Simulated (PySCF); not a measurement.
Computed properties of In(H)3(SH2) (H₅InS), SMILES S.[InH3] (of its parts, which are bonded in the computed structure), neutral, multiplicity 1

In(H)3(SH2) (H5InS), SMILES S.[InH3] (of its parts, which are bonded in the computed structure), neutral, multiplicity 1. Coordinates come from a B3LYP-D3(BJ)/def2-TZVP optimisation. The def2 effective core potentials stand for the cores of In; spin–orbit coupling is left out. Other conformers were not sampled. All values are computed for the isolated molecule unless a solvent is named; none is compared with measurement here.

**Structure.** The optimised structure has Cs symmetry. All 15 harmonic modes at B3LYP-D3(BJ)/def2-TZVP (PySCF) are real, so it is a minimum.

**Vibrations.** The strongest infrared lines (harmonic, unscaled, degenerate partners summed) lie at 1769 cm⁻¹ (325 km/mol, H 99 %), 1759 cm⁻¹ (316 km/mol, H 99 %), 613 cm⁻¹ (304 km/mol, H 98 %). The softest mode is at 69 cm⁻¹ and the zero-point energy is 21.8 kcal/mol.

**Electronic structure.** HF/def2-TZVPD (PySCF) places the frontier levels at -10.53 and 0.80 eV, a gap of 11.33 eV, and gives a dipole moment of 2.81 D and a mean polarisability of 63.9 bohr³.

**Excitations.** TDA-CAM-B3LYP/def2-SVPD (PySCF) has S1 at 5.79 eV (214 nm, f = 0.001, dark); the most intense of the 10 singlets computed lies at 6.89 eV (f = 0.18). T1 (TDA) is at 5.37 eV, 0.42 eV under S1. No vertical singlet excitation falls in the visible range (under 3.1 eV).
